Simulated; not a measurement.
The uranium ion U86+, 6 electrons, occupied as [He] 2s2 2p2. Calculated with a radial shooting solver on a logarithmic mesh with Libxc functionals: scalar-relativistic Kohn-Sham, PBEsol, spin-polarised, spherical densities, finite nucleus; open shells are filled with parallel spins first (spin-orbit coupling, left out, can overturn this in heavy ions); Fermi nuclear charge, rms radius 5.8571 fm.

Local quantities along the radius. ELF = 1/(1 + alpha^2) is the electron localisation function; alpha = (tau - tau_W)/tau_unif compares the Pauli kinetic energy density with that of the uniform gas (summed over spins). tau is taken from the large components.

r (bohr)     ELF     alpha
0.0006734  1.000  0.005403
0.0008358  1.000  0.005846
0.001029   1.000  0.006400
0.001277   1.000  0.007160
0.001572   1.000  0.008145
0.001936   1.000  0.009494
0.002403   1.000   0.01148
0.002958   1.000   0.01430
0.003672   1.000   0.01877
0.004521   0.999   0.02570
0.00561    0.999   0.03800
0.006908   0.996   0.05965
0.008505   0.990    0.1018
0.01056    0.963    0.1956
0.013      0.863    0.3984
0.01613    0.578    0.8540
0.01986    0.296     1.542
0.02445    0.224     1.864
0.03035    0.368     1.311
0.03736    0.663    0.7127
0.04637    0.846    0.4265
0.05709    0.894    0.3447
0.07029    0.880    0.3684
0.08724    0.786    0.5214
0.1074     0.518    0.9649
0.1333     0.133     2.550
0.1641     0.011     9.496
0.2037     0.000     59.57
0.2508     0.000     601.6

On this mesh the ELF has minima near r = 0.024 bohr, which separate the shells, and maxima near 0.063 (0.89).

Run time: the run behind this needed 0.09 s on one thread (processor not recorded).
